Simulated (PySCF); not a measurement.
Someone meant to run B3LYP/6-31G, TDA (PySCF) on H6OP2Si, singlet, geometry from GFN2-xTB.

PySCF was given this input:
```python
from pyscf import gto, scf, dft, tdscf

mol = gto.M(
    atom='''
Si   -0.07042256   -0.43323453    0.42334271
O     0.48675998    0.30289822    1.76500240
P     1.48293384   -0.67787393   -1.20673359
P    -1.69159526    0.99406487   -0.16936522
H    -0.47789729   -1.80465615    0.76669405
H     1.27967382    0.02816468    2.21944408
H     1.60544119    0.67716404   -1.45235270
H     2.54734433   -0.66821166   -0.32216298
H    -2.09048580    0.25125380   -1.26854991
H    -2.64231867    0.41551912    0.65159223
''',
    basis='6-31g',
    verbose=4,
)

mf = dft.RKS(mol)
mf.xc = 'b3lyp'
mf.kernel()
td = mf.TDA()
td.nstates = 5
td.analyze()
td.kernel()
```

Output, abridged:

```
XC library pyscf.dft.libxc version 7.1.2
    S. Lehtola, C. Steigemann, M. J. T. Oliveira, and M. A. L. Marques,  SoftwareX 7, 1–5 (2018)
XC functionals = b3lyp
    P. J. Stephens, F. J. Devlin, C. F. Chabalowski, and M. J. Frisch,  J. Phys. Chem. 98, 11623 (1994)
radial grids:
    Treutler-Ahlrichs [JCP 102, 346 (1995); DOI:10.1063/1.469408] (M4) radial grids

becke partition: Becke, JCP 88, 2547 (1988); DOI:10.1063/1.454033
pruning grids: <function nwchem_prune>
grids dens level: 3
symmetrized grids: False
atomic radii adjust function: <function treutler_atomic_radii_adjust>
small_rho_cutoff = 0
Set gradient conv threshold to 3.16228e-05
Initial guess from minao.
tot grids = 130472
init E= -1051.23082370796
  HOMO = -0.282333119707417  LUMO = -0.0279607708451872  gap/eV = 6.92182
cycle= 1 E= -1050.79554110972  delta_E= 0.435  |g|= 0.759  |ddm|= 2.95
  HOMO = -0.158135859360582  LUMO = -0.0117909723090344  gap/eV = 3.98225
cycle= 2 E= -1050.51473579529  delta_E= 0.281  |g|=  1.4  |ddm|= 2.94
  HOMO = -0.24972934226299  LUMO = -0.0128833396567629  gap/eV = 6.44491
cycle= 3 E= -1050.91435379721  delta_E= -0.4  |g|= 0.106  |ddm|= 2.26
  HOMO = -0.264746826483169  LUMO = -0.00911548158061204  gap/eV = 6.95608
cycle= 4 E= -1050.91777923172  delta_E= -0.00343  |g|= 0.0469  |ddm|= 0.282
  HOMO = -0.26017462631205  LUMO = -0.0102039337589068  gap/eV = 6.80205
cycle= 5 E= -1050.91865027584  delta_E= -0.000871  |g|= 0.00423  |ddm|= 0.0902
  HOMO = -0.260000564549811  LUMO = -0.00971876551930539  gap/eV = 6.81051
cycle= 6 E= -1050.91865712535  delta_E= -6.85e-06  |g|= 0.00103  |ddm|= 0.0116
  HOMO = -0.26015930360476  LUMO = -0.00985682586590264  gap/eV = 6.81108
cycle= 7 E= -1050.91865756645  delta_E= -4.41e-07  |g|= 0.000263  |ddm|= 0.00277
  HOMO = -0.260112203750076  LUMO = -0.00984620490356747  gap/eV = 6.81008
cycle= 8 E= -1050.91865759402  delta_E= -2.76e-08  |g|= 6.15e-05  |ddm|= 0.000623
  HOMO = -0.260119097422848  LUMO = -0.00984125162129712  gap/eV = 6.81041
cycle= 9 E= -1050.91865759557  delta_E= -1.56e-09  |g|= 1.64e-05  |ddm|= 0.000153
  HOMO = -0.260120285233189  LUMO = -0.00984272717234624  gap/eV = 6.81040
cycle= 10 E= -1050.91865759567  delta_E= -1.01e-10  |g|= 2.65e-06  |ddm|= 3.62e-05
  HOMO = -0.260119868235168  LUMO = -0.00984258320488141  gap/eV = 6.81039
Extra cycle  E= -1050.91865759567  delta_E= -6.82e-13  |g|= 3.93e-06  |ddm|= 9.26e-06
converged SCF energy = -1050.91865759567
Traceback (most recent call last):
  File "input.py", line 25, in <module>
  File "site-packages/pyscf/tdscf/rhf.py", line 416, in analyze
TypeError: unsupported operand type(s) for *: 'NoneType' and 'float'
```

### Question
What went wrong, and how is it mended?

### Answer
td.analyze() was called ahead of td.kernel(). The run stops with an error: `TypeError: unsupported operand type(s) for *: 'NoneType' and 'float'`. Mend: kernel first.
```diff
 td.nstates = 5
+td.kernel()
 td.analyze()
-td.kernel()
```
The mended run converges to -1050.91866 Eh.
